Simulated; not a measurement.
Input (B3LYP-D3(BJ)/def2-TZVP):

Input:
```yaml
crystal:
  periodic: [false, false, false]
  atoms:
    - {symbol: Ba, position_ang: [0.55885424, -0.36333667, -1.23385045]}
    - {symbol: F, position_ang: [1.10065587, 1.45394168, -0.40653391]}
    - {symbol: O, position_ang: [-0.86044685, -0.89094972, 0.50229326]}
    - {symbol: H, position_ang: [-0.85778494, -0.18227901, 1.15089795]}
basis:
  gaussian:
    orbitals: def2-TZVP
hamiltonian:
  xc: b3lyp
  dispersion: d3bj
relax: {f_tol: 0.002, max_steps: 150}
```

End of the output:

```
integrals: 0.03 GiB planned
638 factors; their error is unknown
mean field: 0.26 GiB planned
mean field -5479.95137413 eV, -201.3844985549 hartree, gradient 1.7e-5 eV, S^2 0.000000; 0 other end points of the search recorded, 0 dependent functions left out
the calculation of the forces begins
reference -5479.95164907 eV, -201.3845086588 hartree; 14, 14 occupied and 94, 94 virtual orbitals, 638 factors
relax step   6: F+E_penalty+E_count = -5480.02875737 eV  Δ(F+E_penalty+E_count) = -2.480e-2 eV  max|allowed force component| = 1.337e0 eV/Å  Δτ_max = 0.2000 Å  (38 SCF iters, accepted)
these checks for a lower state are left out or cut short: starts, cluster_reference, orbital_swaps, neighbouring_geometries, increment
integrals: 0.03 GiB planned
638 factors; their error is unknown
mean field: 0.26 GiB planned
mean field -5479.97401055 eV, -201.3853304279 hartree, gradient 2.1e-5 eV, S^2 0.000000; 0 other end points of the search recorded, 0 dependent functions left out
the calculation of the forces begins
reference -5479.97428607 eV, -201.3853405531 hartree; 14, 14 occupied and 94, 94 virtual orbitals, 638 factors
relax step   7: F+E_penalty+E_count = -5480.05121225 eV  Δ(F+E_penalty+E_count) = -2.245e-2 eV  max|allowed force component| = 1.915e-2 eV/Å  Δτ_max = 0.0384 Å  (33 SCF iters, accepted)
these checks for a lower state are left out or cut short: starts, cluster_reference, orbital_swaps, neighbouring_geometries, increment
integrals: 0.03 GiB planned
638 factors; their error is unknown
mean field: 0.26 GiB planned
mean field evaluation 64: about -5479.9523 eV, gradient 1.0e0 eV
mean field -5479.97404219 eV, -201.3853315907 hartree, gradient 1.6e-5 eV, S^2 0.000000; 0 other end points of the search recorded, 0 dependent functions left out
the calculation of the forces begins
reference -5479.97431772 eV, -201.3853417163 hartree; 14, 14 occupied and 94, 94 virtual orbitals, 638 factors
relax step   8: F+E_penalty+E_count = -5480.05124415 eV  Δ(F+E_penalty+E_count) = -3.190e-5 eV  max|allowed force component| = 7.986e-3 eV/Å  Δτ_max = 0.0044 Å  (35 SCF iters, accepted)
these checks for a lower state are left out or cut short: starts, cluster_reference, orbital_swaps, neighbouring_geometries, increment
integrals: 0.03 GiB planned
638 factors; their error is unknown
mean field: 0.26 GiB planned
mean field -5479.97404276 eV, -201.3853316118 hartree, gradient 1.6e-5 eV, S^2 0.000000; 0 other end points of the search recorded, 0 dependent functions left out
the calculation of the forces begins
reference -5479.97431829 eV, -201.3853417371 hartree; 14, 14 occupied and 94, 94 virtual orbitals, 638 factors
relax step   9: F+E_penalty+E_count = -5480.05124827 eV  Δ(F+E_penalty+E_count) = -4.120e-6 eV  max|allowed force component| = 2.000e-4 eV/Å  Δτ_max = 0.0005 Å  (35 SCF iters, accepted)
integrals: 0.03 GiB planned
638 factors; their error is unknown
mean field: 0.26 GiB planned
mean field evaluation 96: about -5479.9740 eV, gradient 4.1e-3 eV
mean field -5479.97404276 eV, -201.3853316118 hartree, gradient 1.6e-5 eV, S^2 0.000000; 1 other end points of the search recorded, 0 dependent functions left out
the calculation of the forces begins
reference -5479.97431829 eV, -201.3853417371 hartree; 14, 14 occupied and 94, 94 virtual orbitals, 638 factors
Total energy: -5480.05152380 eV, -201.3881789872 hartree
Atom 0 at     0.550283    -0.153753    -1.027053 Å, force    -0.000028    -0.000183    -0.000155 eV/Å
Atom 1 at     1.670878     1.786496    -0.992801 Å, force     0.000025     0.000100     0.000059 eV/Å
Atom 2 at    -0.870880    -0.779864     0.620698 Å, force     0.000175     0.000200    -0.000016 eV/Å
Atom 3 at    -1.409003    -0.835503     1.411963 Å, force    -0.000172    -0.000117     0.000112 eV/Å
Dipole moment:    -0.044936    -0.888238    -0.748444 e Å
```
